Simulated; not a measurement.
Rn49+, 37 electrons, occupied as [Kr] 4d1. All-electron calculation, scalar-relativistic Kohn-Sham, BLYP, spin-polarised, spherical densities, finite nucleus; open shells are filled with parallel spins first (spin-orbit coupling, left out, can overturn this in heavy ions); Fermi nuclear charge, rms radius 5.6915 fm. Program: a radial shooting solver on a logarithmic mesh with Libxc functionals.

Normalised radial functions P(r) = r R(r), r in bohr:

r,4p up,4d up
0.0006575,0.0049,0.0000
0.0008358,0.0072,0.0000
0.001063,0.0106,0.0001
0.00134,0.0155,0.0001
0.001703,0.0228,0.0002
0.002165,0.0336,0.0004
0.002753,0.0493,0.0008
0.0035,0.0722,0.0014
0.004413,0.1038,0.0026
0.00561,0.1497,0.0050
0.007132,0.2135,0.0093
0.009067,0.2995,0.0174
0.01153,0.4107,0.0320
0.01454,0.5411,0.0570
0.01848,0.6900,0.1015
0.02349,0.8287,0.1758
0.02986,0.9116,0.2942
0.03796,0.8718,0.4698
0.04788,0.6476,0.6972
0.06086,0.1841,0.9689
0.07737,-0.4575,1.2060
0.09836,-1.0631,1.2752
0.125,-1.2829,1.0116
0.159,-0.8132,0.3174
0.2005,0.2578,-0.6569
0.2548,1.4739,-1.5997
0.324,2.0571,-1.9941
0.4118,1.7094,-1.6502
0.5236,0.8990,-0.9140
0.6603,0.3003,-0.3348
0.8394,0.0546,-0.0698
1.067,0.0048,-0.0073

4p up: eigenvalue -2907.4 eV, 2 radial nodes at r = 0.0655, 0.191 bohr, <r> = 0.336 bohr, 90 % of the charge inside 0.479 bohr. 4d up: eigenvalue -2622.1 eV, 1 radial node at r = 0.172 bohr, <r> = 0.333 bohr, 90 % of the charge inside 0.484 bohr.

The calculation behind this took 0.18 s of wall time on one thread (processor not recorded).
